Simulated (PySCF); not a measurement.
Radiative rates from a computed spectrum

Species: C₄H₉FSi.
InChI=1S/C4H9FSi/c5-6-3-1-2-4-6/h6H,1-4H2

Method: TDDFT wB97X-D/def2-SVPD, vertical, gas phase, core orbitals frozen in the response in PySCF. One conformer (not necessarily the lowest) at the GFN2-xTB geometry, without solvent, vibrations or thermal averaging.

Computed singlets with f of 0.002 or more:

```
state  E (eV)       f
   S1    7.50  0.0050
   S2    8.18  0.0043
   S3    8.20   0.010
   S4    8.52   0.058
   S5    8.81   0.067
   S6    8.95   0.107
   S7    9.07  0.0025
   S8    9.10   0.038
```

Task: Give A, τ, |μ| and ∫σ dE for each state.

Result: A / s⁻¹ = 0.6670 f (ν̃ / cm⁻¹)² and τ = 1/A in vacuum; |μ| follows from f = (2/3) ΔE |μ|² (atomic units, 1 au = 2.5417 D); ∫σ dE = 109.76 f Mb·eV.

```tsv
state	A (s⁻¹)	τ	|μ| (D)	∫σ dE (Mb·eV)
S1	1.2×10⁷	82 ns	0.42	0.55
S2	1.2×10⁷	80 ns	0.37	0.47
S3	3.0×10⁷	33 ns	0.58	1.1
S4	1.8×10⁸	5.5 ns	1.33	6.3
S5	2.2×10⁸	4.5 ns	1.41	7.3
S6	3.7×10⁸	2.7 ns	1.78	12
S7	8.8×10⁶	110 ns	0.27	0.27
S8	1.4×10⁸	7.4 ns	1.05	4.2
```

Only emission to the ground state at the vertical energy is counted.

Task: How much energy does a mole of photons resonant with S6 carry?

Result: 8.945 eV × 96.485 = 863 kJ/mol (206 kcal/mol).

Task: Suppose S1 emitted 0.3 eV lower with the same transition dipole. How would A change?

Result: At fixed |μ|, A goes as the cube of the energy: (7.20/7.50)³ = 0.88, which makes τ about 92 ns.

Task: By what factor does the largest A in the list exceed the smallest?

Result: S6 has 43 times the rate of S7.

Hardware: Arm Neoverse V1, one thread, shared host with 32 logical CPUs at a one-minute load of 11. Cost: 32 s of wall time, 0.84 GiB resident at most.
